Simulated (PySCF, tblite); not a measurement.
Isomers of C4H7F2O2Si (doublet state), one GFN2-xTB conformer each. Single-point energies are computed at B3LYP/pcH-1 (PySCF, gas phase, no added dispersion term), electronic only. GFN2-xTB treats the open shell by occupation alone, and not every SCF solution was tested for stability.

```tsv
SMILES	GFN2-xTB relative energy (kcal/mol)
C[C@@H]1O[SiH2]O[C@@H]1[C](F)F	0.0
O=C[C@@]([SiH2])(CF)OCF	71.6
O=C[C@@]([SiH3])(CF)O[CH]F	82.5
```

Conformers: `[CH3:1][C@@H:2]1[O:3][SiH2:4][O:5][C@@H:6]1[C:7]([F:8])[F:9]` (doublet state) with O5–C6–C7–F8 164°, C1–C2–O3–Si4 -145°, C2–O3–Si4–O5 6°, O3–Si4–O5–C6 12°, Si4–O5–C6–C7 99°; `[O:1]=[CH:2][C@@:3]([SiH2:4])([CH2:5][F:6])[O:7][CH2:8][F:9]` (doublet state) with O1–C2–C3–Si4 88°, C2–C3–Si4–H -76° and 60°, C2–C3–C5–F6 -76°, C2–C3–O7–C8 -59°, C3–O7–C8–F9 -73°; `[O:1]=[CH:2][C@@:3]([SiH3:4])([CH2:5][F:6])[O:7][CH:8][F:9]` (doublet state) with O1–C2–C3–Si4 -88°, C2–C3–C5–F6 -141°, C2–C3–O7–C8 -67°, C3–O7–C8–F9 28°.

Problem. What does B3LYP/pcH-1 give for the same structures?

Solution. 
```tsv
SMILES	B3LYP/pcH-1 E (Eh)	B3LYP/pcH-1 (kcal/mol)	GFN2-xTB (kcal/mol)	point group
C[C@@H]1O[SiH2]O[C@@H]1[C](F)F	-796.29517	0.0	0.0	C1
O=C[C@@]([SiH2])(CF)OCF	-796.20705	55.3	71.6	C1
O=C[C@@]([SiH3])(CF)O[CH]F	-796.19557	62.5	82.5	C1
```

Both levels put the same isomer lowest; measured from each level's own lowest isomer, the values differ by up to 20.0 kcal/mol (O=C[C@@]([SiH3])(CF)O[CH]F: 82.5 against 62.5). As drawn, the lowest has two fluorines on one carbon and an Si–O bond, which the highest lacks; the highest has an Si–C bond, which the lowest lacks.

Problem. What happens when harmonic zero-point energies from GFN2-xTB frequencies are added?

Solution. 
```
                        SMILES  ZPE (kcal/mol)  electronic (kcal/mol)  with ZPE (kcal/mol)
C[C@@H]1O[SiH2]O[C@@H]1[C](F)F            67.2                    0.0                  0.0
       O=C[C@@]([SiH2])(CF)OCF            65.0                   55.3                 53.1
    O=C[C@@]([SiH3])(CF)O[CH]F            62.5                   62.5                 57.8
```

The zero-point energies span 4.7 kcal/mol. The order is unchanged.

Wall-clock times with 16 atoms in the input: PySCF (3 runs), 74 s to 2.4 min each. They ran on one thread of various Arm Neoverse and Intel Xeon processors. The times give a sense of scale. The hosts were shared with other jobs.
